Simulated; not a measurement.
Results of a calculation; reference values are marked as such.
Effect of the nuclear size on neutral lawrencium, [Rn] 5f14 7s2 7p1. Level of theory: Dirac Kohn-Sham, PBE, spin-unpolarised, spherical densities, finite nucleus; open shells fill j = l - 1/2 first; Fermi nuclear charge, rms radius 5.95 fm (a radial shooting solver on a logarithmic mesh with Libxc functionals). The rms radius is varied about that value; shifts are against it.

[
 {"rms radius (fm)": "5.2983", "total energy shift (eV)": "-223", "density at nucleus (e/bohr^3)": "1.715e+07", "1s1/2 shift (meV)": "-82800", "2s1/2 shift (meV)": "-15800", "5p1/2 shift (meV)": "-30.7", "6s1/2 shift (meV)": "-56.5", "6p1/2 shift (meV)": "-1.21", "7s1/2 shift (meV)": "-3.60", "7p1/2 shift (meV)": "1.17"},
 {"rms radius (fm)": "5.7086", "total energy shift (eV)": "-82.5", "density at nucleus (e/bohr^3)": "1.623e+07", "1s1/2 shift (meV)": "-30700", "2s1/2 shift (meV)": "-5860", "5p1/2 shift (meV)": "-11.4", "6s1/2 shift (meV)": "-20.9", "6p1/2 shift (meV)": "-0.454", "7s1/2 shift (meV)": "-1.33", "7p1/2 shift (meV)": "0.434"},
 {"rms radius (fm)": "5.9465", "total energy shift (eV)": "0", "density at nucleus (e/bohr^3)": "1.574e+07", "1s1/2 shift (meV)": "0.000", "2s1/2 shift (meV)": "0.000", "5p1/2 shift (meV)": "0.000", "6s1/2 shift (meV)": "0.000", "6p1/2 shift (meV)": "0.000", "7s1/2 shift (meV)": "0.000", "7p1/2 shift (meV)": "0.000"},
 {"rms radius (fm)": "6.4995", "total energy shift (eV)": "195", "density at nucleus (e/bohr^3)": "1.473e+07", "1s1/2 shift (meV)": "72500", "2s1/2 shift (meV)": "13800", "5p1/2 shift (meV)": "27.1", "6s1/2 shift (meV)": "49.4", "6p1/2 shift (meV)": "1.09", "7s1/2 shift (meV)": "3.14", "7p1/2 shift (meV)": "-1.03"},
 {"rms radius (fm)": "7.1239", "total energy shift (eV)": "421", "density at nucleus (e/bohr^3)": "1.375e+07", "1s1/2 shift (meV)": "156000", "2s1/2 shift (meV)": "29800", "5p1/2 shift (meV)": "58.6", "6s1/2 shift (meV)": "106", "6p1/2 shift (meV)": "2.39", "7s1/2 shift (meV)": "6.77", "7p1/2 shift (meV)": "-2.21"}
]

Slopes of the eigenvalues against <r^2> in GHz/fm^2, as finite differences over the two radii next to the reference (eigenvalue slopes, not the field-shift constants of lines): 1s1/2 2590000, 2s1/2 493000, 5p1/2 965, 6s1/2 1760, 6p1/2 38.7, 7s1/2 112, 7p1/2 -36.6.

Cost: 5 timed runs behind this took 0.33 to 0.34 s of wall time each (median 0.33 s), on one thread (processor not recorded).
